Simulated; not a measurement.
Born–Oppenheimer molecular dynamics of BCl$_{2}$FH$_{3}$N (8 atoms, charge 0, multiplicity 1). It starts at the highest image of a converged band. Of that band: The profile has 2 maxima (images 6, 9) with wells between them (image 7): this band takes more than one step, which may be the mechanism or a detour left from its start path. A vibrational analysis at the climbing image gives one clearly imaginary mode, 569i cm⁻¹: a first-order saddle point.

Method: RKS revPBE/def2-SVP.

```json
{
 "ensemble": "NVE (velocity Verlet)",
 "time step": "0.5 fs",
 "steps asked": "200",
 "starting velocities drawn for": "100 K",
 "seed": "4201"
}
```

First frame:

```xyz
8
Properties=species:S:1:pos:R:3
B -0.040 0.345 -0.125
F 0.115 -0.285 1.407
Cl 1.502 0.171 -1.004
N -1.267 -0.045 -0.708
H -2.165 0.138 -0.262
H -1.330 -0.188 -1.715
Cl -0.095 2.199 0.917
H 0.094 0.780 1.706
```

(1) What does the run give?

(2) What happens to the structure?

(3) How do temperature and energy run in time?

Results:

(1) The run went to its last step.

| Property | Result |
| --- | --- |
| steps done | 200 |
| time covered | 100 fs |
| mean temperature over the second half | 912 K |
| spread of the potential energy over the second half | 6.4 meV per atom |
| mean potential energy of the second half above the start | -78.7 meV per atom |

The conserved energy stayed within 0.034 meV per atom of its start (net change -0.00037 meV per atom), so the integration is sound. The kinetic energy rose, since the run started high on the potential surface and went downhill. It ends in pieces (BCl2H2N + FH), so much of that is their flight and rotation, not heat. A run of 0.1 ps of so small a system gives no equilibrium averages. The orbitals stay closed-shell, which can raise the energy where a bond breaks towards radicals; this wasn't checked here.

(2) Between its relaxed ends the band would form B1–Cl7, F2–H8 and break B1–F2, Cl7–H8. These pairs go: B1–Cl7 2.13 → 1.81 Å, F2–H8 1.11 → 0.93 Å, B1–F2 1.66 → 3.59 Å, Cl7–H8 1.63 → 3.06 Å. In the last frame they stand as after the step (other bonds may differ from the relaxed reactants and products). It ends as BCl2H2N + FH. Pairs count as bonded within 1.25 times the sum of covalent radii (0.12 Å more for H–H). This is one draw of velocities; another would differ in detail.

(3) 
```csv
time (fs),T (K),potential energy less start (eV),conserved less start (meV/atom)
0,100,0.000,0.00
3,77,0.018,0.02
6,59,0.032,0.02
9,66,0.027,0.01
12,72,0.022,0.03
15,85,0.011,0.01
18,98,0.002,0.01
21,107,-0.005,0.03
24,147,-0.037,0.01
27,191,-0.070,0.02
30,253,-0.119,0.02
33,330,-0.179,0.01
36,405,-0.236,0.01
39,476,-0.291,0.02
42,567,-0.362,0.01
45,663,-0.437,0.01
48,752,-0.506,0.01
51,828,-0.565,0.00
54,862,-0.591,0.00
57,841,-0.575,0.01
60,824,-0.561,0.03
63,860,-0.589,0.01
66,901,-0.621,0.00
69,913,-0.631,0.02
72,939,-0.651,0.01
75,962,-0.669,0.00
78,984,-0.685,0.02
81,1026,-0.718,0.01
84,1036,-0.726,0.00
87,986,-0.687,0.01
90,924,-0.639,0.02
93,882,-0.607,0.02
96,866,-0.594,0.01
99,862,-0.591,0.02
```

Run time: 120 s on 2 threads of AMD EPYC 9R45 96-Core Processor (Zen 5) (shared host), peak memory 0.14 GiB.
